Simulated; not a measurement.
Candidate structures and what became of them. TeO(OH)2. Multiplicity 1 throughout.

Each start was first relaxed at a cheaper level, as named. Atoms are numbered as in the pre-relaxed start A:

```xyz
6

Te    -0.2364     0.0000     0.0105
O     -0.2821     0.0000     2.0665
H     -1.2062     0.0000     2.3853
O     -0.3612     0.0000    -2.0328
H      0.5217     0.0000    -2.4549
O      1.5642     0.0000     0.0253
```
Charge 0, spin multiplicity 1.

The numbers are results of frozen-core MP2/def2-TZVP with def2 ECPs, restricted, not measurements.

|  | start | first stationary point | final structure | point group | ΔE (kcal/mol) |
|---|---|---|---|---|---|
| A | T-shaped, second arrangement of the ligands; pre-relaxed with PBE-D3(BJ)/def2-TZVP with def2 ECPs | first-order saddle (Cs; T-shaped; against the end: O–Te 1.79/2.01/2.02 against 1.77/1.93/1.94 Å; sorted bond angles differing by up to 73°) | same bonds, pyramidal, angles summing to 298°; against B: another conformation, H–O–Te–O torsions 21/60/79/165° against 13/90° | C1 | 2.8 |
| B | trigonal planar; pre-relaxed with PBE-D3(BJ)/def2-TZVP with def2 ECPs | minimum | same bonds, pyramidal, angles summing to 300° | Cs | 0.0 |
| C | T-shaped; pre-relaxed with PBE-D3(BJ)/def2-TZVP with def2 ECPs | first-order saddle (Cs; planar, T-shaped; against the end: O–Te 1.86/1.93/2.01 against 1.78/1.93 Å; sorted bond angles differing by up to 68°) | same bonds, pyramidal, angles summing to 300° | Cs | 0.0 |

A symmetric start tends to keep its symmetry and may stop on a saddle point; such points were followed down their imaginary modes. ΔE is the electronic energy of the final structure above the lowest one found. Bonds are judged by distance (1.2 times the sum of covalent radii, 1.32 for bridging hydrogen, 1.5 where pieces are held stiffly; atoms across a flat four-ring of two O, N, S or halogen bridges, and doubly bridged s-block atoms, are not joined). An optimiser finds the nearest stationary point, so a lower structure may exist.
